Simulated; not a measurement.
Values are calculated unless marked as measured or tabulated.
Species: the tantalum ion Ta14+. Configuration: [Ar] 3d10 4s2 4p5 4d10 4f12 5s2 (not the ground configuration).

Level of theory: scalar-relativistic Kohn-Sham, PBEsol, spin-polarised, spherical densities, finite nucleus; open shells are filled with parallel spins first (spin-orbit coupling, left out, can overturn this in heavy ions); Fermi nuclear charge, rms radius 5.3507 fm (a radial shooting solver on a logarithmic mesh with Libxc functionals).

Energy parts (eV):
| part | energy |
|---|---|
| total | -422256.40 |
| kinetic | 463927.78 |
| electron-nucleus | -1025135.89 |
| Hartree | 147091.25 |
| exchange-correlation | -8139.55 |

Orbitals (lengths in bohr, moments of r in powers of bohr; r(90%) holds 90 % of the orbital's charge):
orbital  occ.  eigenvalue (eV)      <r^2>  r(90%)      <r>  <1/r>
1s up       1        -67637.43  0.0004790  0.0340  0.01867  85.38
1s down     1        -67636.73  0.0004790  0.0340  0.01867  85.38
2s up       1        -11876.31   0.007377   0.122  0.07897  19.95
2s down     1        -11875.85   0.007377   0.122  0.07897  19.95
2p up       3        -10450.50   0.006082   0.115  0.07056  18.15
2p down     3        -10449.85   0.006082   0.115  0.07056  18.15
3s up       1        -2953.174    0.04795   0.300   0.2048  7.388
3s down     1        -2951.270    0.04792   0.300   0.2047  7.391
3p up       3        -2528.760    0.04862   0.306   0.2048  6.839
3p down     3        -2526.787    0.04858   0.306   0.2047  6.841
3d up       5        -2032.708    0.04032   0.288   0.1855  6.467
3d down     5        -2031.069    0.04028   0.288   0.1854  6.470
4s up       1        -835.7615     0.2335   0.652   0.4551  3.164
4s down     1        -831.7162     0.2338   0.653   0.4553  3.161
4p up       3        -694.9136     0.2631   0.698   0.4814  2.890
4p down     2        -691.0050     0.2637   0.698   0.4819  2.887
4d up       5        -514.2601     0.2987   0.758   0.5091  2.595
4d down     5        -510.5463     0.2998   0.760   0.5099  2.590
4f up       7        -311.5309     0.3585   0.871   0.5488  2.211
4f down     5        -308.0344     0.3625   0.876   0.5515  2.203
5s up       1        -324.1799      1.018    1.34   0.9569  1.424
5s down     1        -322.7114      1.024    1.35   0.9597  1.418

The highest occupied level is 4f down at -308.03 eV. The density falls to 0.001 e/bohr^3 at r = 1.95 bohr. The spin density at the nucleus is -0.594 e/bohr^3 (1s -7.834, 2s 0.679, 3s -9.586, 4s 7.075, 5s 9.071).

The run behind this took 0.3 s of wall time on one thread (processor not recorded).
